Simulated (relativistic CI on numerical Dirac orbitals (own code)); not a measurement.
Np65+: computed level list

These numbers are calculated, not measured: Dirac-Coulomb-Breit CI, orbitals from a KLI potential per configuration, model QED (radiative potential, 1s self-energy scaled to tabulated hydrogen-like ionisation energies), unscaled Slater integrals (own radial code, finite nucleus).

Configurations in the expansion (outside the closed core [Ne]): 3s2.3p6.3d10, 3s2.3p6.3d9.4s, 3s2.3p6.3d9.4p, 3s2.3p6.3d9.4d, 3s2.3p5.3d10.4s, 3s2.3p6.3d9.4f, 3s2.3p5.3d10.4p, 3s2.3p6.3d8.4s2, 3s2.3p6.3d8.4s.4p, 3s2.3p5.3d10.4d, 3s2.3p6.3d9.5s, 3s.3p6.3d10.4s, 3s2.3p5.3d10.4f, 3s2.3p6.3d8.4s.4d, 3s2.3p6.3d8.4p2, 3s2.3p6.3d9.5p. Levels of other configurations are missing.

```tsv
No.	Configuration	Term	J	E (10³ cm⁻¹)	%	jj configuration (%)
1	3s2.3p6.3d10	1S	0	0.0	100	closed (100)
2	3s2.3p6.3d9.4s	3D	3	22228.3	100	3d5/2^5 4s (100)
3	3s2.3p6.3d9.4s	1D	2	22250.5	59	3d5/2^5 4s (100)
4	3s2.3p6.3d9.4p	3P°	2	23418.8	50	3d5/2^5 4p1/2 (100)
5	3s2.3p6.3d9.4p	3F°	3	23429.0	45	3d5/2^5 4p1/2 (100)
6	3s2.3p6.3d9.4s	3D	1	23834.4	100	3d3/2^3 3d5/2^6 4s (100)
7	3s2.3p6.3d9.4s	3D	2	23847.1	59	3d3/2^3 3d5/2^6 4s (100)
8	3s2.3p6.3d9.4p	3F°	2	25020.9	76	3d3/2^3 3d5/2^6 4p1/2 (100)
9	3s2.3p6.3d9.4p	3D°	1	25063.2	50	3d3/2^3 3d5/2^6 4p1/2 (100)
10	3s2.3p6.3d9.4p	3F°	4	26219.0	100	3d5/2^5 4p3/2 (100)
11	3s2.3p6.3d9.4p	1D°	2	26238.4	48	3d5/2^5 4p3/2 (100)
12	3s2.3p6.3d9.4p	1P°	1	26251.6	60	3d5/2^5 4p3/2 (99)
13	3s2.3p6.3d9.4p	3D°	3	26277.4	71	3d5/2^5 4p3/2 (100)
14	3s2.3p6.3d9.4p	3P°	0	27792.4	100	3d3/2^3 3d5/2^6 4p3/2 (100)
15	3s2.3p6.3d9.4p	3P°	1	27832.5	49	3d3/2^3 3d5/2^6 4p3/2 (98)
16	3s2.3p6.3d9.4p	3F°	3	27840.8	53	3d3/2^3 3d5/2^6 4p3/2 (100)
17	3s2.3p6.3d9.4p	3D°	2	27863.2	52	3d3/2^3 3d5/2^6 4p3/2 (96)
18	3s2.3p6.3d9.4d	3P	1	27866.7	47	3d5/2^5 4d3/2 (98)
19	3s2.3p6.3d9.4d	3G	4	27922.9	51	3d5/2^5 4d3/2 (100)
20	3s2.3p6.3d9.4d	3D	2	27939.1	50	3d5/2^5 4d3/2 (99)
21	3s2.3p6.3d9.4d	3F	3	27968.5	49	3d5/2^5 4d3/2 (100)
22	3s2.3p5.3d10.4s	3P°	2	28113.7	96	3p3/2^3 4s (96)
23	3s2.3p5.3d10.4s	1P°	1	28150.8	65	3p3/2^3 4s (97)
24	3s2.3p6.3d9.4d	1P	1	28463.9	57	3d5/2^5 4d5/2 (99)
25	3s2.3p6.3d9.4d	3G	5	28482.3	100	3d5/2^5 4d5/2 (100)
26	3s2.3p6.3d9.4d	3D	3	28529.9	61	3d5/2^5 4d5/2 (100)
27	3s2.3p6.3d9.4d	1D	2	28544.6	48	3d5/2^5 4d5/2 (100)
28	3s2.3p6.3d9.4d	3F	4	28550.8	81	3d5/2^5 4d5/2 (100)
29	3s2.3p6.3d9.4d	3P	0	28811.9	74	3d5/2^5 4d5/2 (88)
30	3s2.3p5.3d10.4p	3P	1	29299.4	47	3p3/2^3 4p1/2 (96)
31	3s2.3p5.3d10.4p	3D	2	29304.9	49	3p3/2^3 4p1/2 (98)
32	3s2.3p6.3d9.4d	3G	3	29520.7	83	3d3/2^3 3d5/2^6 4d3/2 (100)
33	3s2.3p6.3d9.4d	3D	1	29526.4	52	3d3/2^3 3d5/2^6 4d3/2 (97)
34	3s2.3p6.3d9.4d	3F	2	29593.8	65	3d3/2^3 3d5/2^6 4d3/2 (98)
35	3s2.3p6.3d9.4d	1S	0	29952.9	72	3d3/2^3 3d5/2^6 4d3/2 (87)
36	3s2.3p6.3d9.4d	3P	1	30075.4	51	3d3/2^3 3d5/2^6 4d5/2 (100)
37	3s2.3p6.3d9.4d	3G	4	30106.0	49	3d3/2^3 3d5/2^6 4d5/2 (100)
38	3s2.3p6.3d9.4d	3D	2	30129.2	50	3d3/2^3 3d5/2^6 4d5/2 (100)
39	3s2.3p6.3d9.4d	3F	3	30149.1	51	3d3/2^3 3d5/2^6 4d5/2 (100)
40	3s2.3p6.3d9.4f	3P°	0	30163.7	100	3d5/2^5 4f5/2 (100)
41	3s2.3p6.3d9.4f	3P°	1	30204.6	68	3d5/2^5 4f5/2 (95)
42	3s2.3p6.3d9.4f	3H°	5	30240.8	52	3d5/2^5 4f5/2 (100)
43	3s2.3p6.3d9.4f	3D°	2	30261.8	55	3d5/2^5 4f5/2 (98)
44	3s2.3p6.3d9.4f	3F°	3	30295.6	55	3d5/2^5 4f5/2 (98)
45	3s2.3p6.3d9.4f	3G°	4	30304.5	51	3d5/2^5 4f5/2 (100)
46	3s2.3p6.3d9.4f	3H°	6	30398.3	100	3d5/2^5 4f7/2 (100)
47	3s2.3p6.3d9.4f	1D°	2	30416.0	55	3d5/2^5 4f7/2 (98)
48	3s2.3p6.3d9.4f	3F°	4	30468.1	64	3d5/2^5 4f7/2 (100)
49	3s2.3p6.3d9.4f	3G°	5	30485.4	83	3d5/2^5 4f7/2 (100)
50	3s2.3p6.3d9.4f	1F°	3	30492.8	48	3d5/2^5 4f7/2 (98)
51	3s2.3p6.3d9.4f	3D°	1	30706.1	41	3d5/2^5 4f7/2 (91)
52	3s2.3p6.3d9.4f	3H°	4	31843.3	85	3d3/2^3 3d5/2^6 4f5/2 (100)
53	3s2.3p6.3d9.4f	3F°	2	31872.5	49	3d3/2^3 3d5/2^6 4f5/2 (98)
54	3s2.3p6.3d9.4f	3G°	3	31930.6	70	3d3/2^3 3d5/2^6 4f5/2 (100)
55	3s2.3p6.3d9.4f	3P°	2	32002.7	46	3d3/2^3 3d5/2^6 4f7/2 (98)
56	3s2.3p6.3d9.4f	3H°	5	32035.1	47	3d3/2^3 3d5/2^6 4f7/2 (100)
57	3s2.3p6.3d9.4f	3F°	3	32073.4	42	3d3/2^3 3d5/2^6 4f7/2 (100)
58	3s2.3p6.3d9.4f	3G°	4	32088.2	46	3d3/2^3 3d5/2^6 4f7/2 (100)
59	3s2.3p5.3d10.4p	3D	3	32092.6	100	3p3/2^3 4p3/2 (100)
60	3s2.3p5.3d10.4p	1P	1	32093.7	56	3p3/2^3 4p3/2 (100)
61	3s2.3p6.3d9.4f	1P°	1	32131.8	61	3d3/2^3 3d5/2^6 4f5/2 (96)
62	3s2.3p5.3d10.4p	3P	2	32150.6	67	3p3/2^3 4p3/2 (100)
63	3s2.3p5.3d10.4p	1S	0	32389.2	62	3p3/2^3 4p3/2 (98)
64	3s2.3p5.3d10.4d	3P°	0	33755.5	100	3p3/2^3 4d3/2 (100)
65	3s2.3p5.3d10.4d	3P°	1	33801.6	59	3p3/2^3 4d3/2 (99)
66	3s2.3p5.3d10.4d	3F°	3	33804.8	53	3p3/2^3 4d3/2 (100)
67	3s2.3p5.3d10.4d	3D°	2	33842.4	54	3p3/2^3 4d3/2 (100)
68	3s2.3p5.3d10.4d	3F°	4	34367.5	100	3p3/2^3 4d5/2 (100)
69	3s2.3p5.3d10.4d	1D°	2	34393.4	48	3p3/2^3 4d5/2 (100)
70	3s2.3p5.3d10.4d	1P°	1	34395.0	62	3p3/2^3 4d5/2 (99)
```

Energies count from the lowest computed level; ° marks odd parity. Filled j subshells are mostly left out of the jj labels.

The mean weight of the leading LS term, summed over parents, in these 70 levels is 64 %, and that of the leading jj configuration (from the same eigenvectors) 99 %, so the LS labels are nominal.

At this charge energies of transitions that change n are usually good to better than 1 %, and those within a shell (Δn = 0) to a few per cent.

LS names give the leading component of a level, which can be under half, so a name can repeat, a term be missing and a line seem to break the LS rules.

Cost: the run behind this took 1 s of wall time on one thread (processor not recorded).
